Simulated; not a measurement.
Reactions of CH6GaNOSi (`O[C]([GaH2])=N[SiH3]`).

Program: an electronic-structure code. Geometries: PBE0-D4/def2-TZVP. ΔE: electronic, gas phase. CCSD(T)/CBS is the MP2 limit (def2-TZVPP, def2-QZVPP) plus CCSD(T) − MP2 in def2-TZVPP, frozen cores. This one scheme is used for every species. Double bonds are as drawn, so ΔE can hold a change between cis and trans. DFT in def2-TZVPP. B3LYP here is the variant with VWN-RPA as its local correlation; programs differ in this. For Ga outer-core shells are correlated without core-valence functions, which leaves a few kJ/mol of doubt a bond. Scalar relativity is left out up to krypton. One conformer a species, not always the lowest.

| reaction | CCSD/CBS(def2) (kJ/mol) | PBE-D4 (kJ/mol) | B3LYP-D4 (kJ/mol) | CCSD(T)/CBS(def2) (kJ/mol) |
| --- | --- | --- | --- | --- |
| `O/[C]([GaH2])=N/[SiH3]` + H₂ → `O/C=N/[SiH3]` + `[GaH3]` | -18 | -7 | -18 | -8 |
| `O/[C]([GaH2])=N/[SiH3]` → `N=[C](O)[GaH2]` + `[SiH2]` | 292 | 300 | 293 | 299 |
| `O/[C]([GaH2])=N/[SiH3]` + `O[SiH3]` → `[SiH3]O[SiH3]` + `N=[C](O)[GaH2]` | -46 | -28 | -45 | -41 |
| `O/[C]([GaH2])=N/[SiH3]` + H–F → `[F][GaH2]` + `O/C=N/[SiH3]` | -95 | -91 | -105 | -89 |
| `O/[C]([GaH2])=N/[SiH3]` + `NC(N)=O` → `NC(=O)N[SiH3]` + `N=[C](O)[GaH2]` | 7 | 16 | 9 | 9 |
| `O/[C]([GaH2])=N/[SiH3]` + `CO[SiH](O)F` → `CO[SiH](F)O[SiH3]` + `N=[C](O)[GaH2]` | -46 | -28 | -45 | -41 |
| `O/[C]([GaH2])=N/[SiH3]` + `[OH][Al]([SH])[Cl]` → `[SiH3][O][Al]([SH])[Cl]` + `N=[C](O)[GaH2]` | -50 | -31 | -48 | -44 |
| `O/[C]([GaH2])=N/[SiH3]` + HCl → `[Cl][GaH2]` + `O/C=N/[SiH3]` | -130 | -120 | -132 | -124 |

Largest T1 diagnostic: 0.015, for `O/[C]([GaH2])=N/[SiH3]`.

Wall times of runs on species here (2 to 13 atoms): PBE-D4/def2-TZVPP single point (18 runs), 0.1 to 4 s each on 2 to 4 threads, plus one NVIDIA H100 GPU for one of the runs; PBE0-D4/def2-TZVP vibrational analysis (15 runs), 0.15 s to 2.3 min each on 2 to 4 threads. They ran on various AMD EPYC and Arm Neoverse processors (where recorded). Some hosts and some GPUs were shared with other jobs. The program was a development build.
